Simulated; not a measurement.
Reactions of C₃H₇FSi (`C=CC[SiH2]F`).

Gas-phase electronic energies from the program, PBE0-D4/def2-TZVP geometries. CCSD(T)/CBS adds triple-zeta CCSD(T) − MP2 to the extrapolated MP2 energy (def2 sets, frozen cores). This one scheme is used for every species, atoms too. Functionals use def2-TZVPP. Open shells (•) are unrestricted, without spin–orbit coupling. Spin–orbit coupling would lower the free atoms: a little for C, F, Si. def2 core potentials past Kr. Bonds to Te are less sure, by a few kJ/mol each and by 10 to 20 or more in all where they break to atoms, as the def2 sets lack core-valence functions. One conformer a species, not always the lowest.

```tsv
reaction	ωB97X-V (kJ/mol)
`C=CC[SiH2]F` + H₂Te → `F[SiH2]C[TeH]` + `C=C`	6
`C=CC[SiH2]F` → `C=CC` + `F[SiH]`	213
`C=CC[SiH2]F` + H₂O → `C=CCO` + `F[SiH3]`	85
`C=CC[SiH2]F` → `C=CCF` + `[SiH2]`	454
`C=CC[SiH2]F` → `C/C([SiH3])=C\F`	190
`C=CC[SiH2]F` → 3 C• + F• + 7 H• + Si•	4727
`C=CC[SiH2]F` + `CCNCC` → `C=CCN(CC)CC` + `F[SiH3]`	62
`C=CC[SiH2]F` + `C#CNC` → `C#CN(C)[SiH2]F` + `C=CC`	-67
`C=CC[SiH2]F` → `C=C(C)[SiH2]F`	0
`C=CC[SiH2]F` + `[AlH2][SH]` → `F[SiH2][S][AlH2]` + `C=CC`	-68
```

Problem. Give the CCSD(T)/CBS values in the same order. (Best estimate.)

Solution. The program gave: -5, 206, 96, 456, 204, 4726, 63, -70, 0, -69 kJ/mol.

Largest T1 diagnostic: 0.015, for `F[SiH]`.

Wall-clock times of runs on species here: PBE0-D4/def2-TZVP vibrational analysis (14 runs), 0.8 s to 4 min each. They ran on 2 to 4 threads of various AMD EPYC and Arm Neoverse processors (where recorded), plus one NVIDIA H100 GPU for one of the runs. Some shared hosts and GPUs; development build.
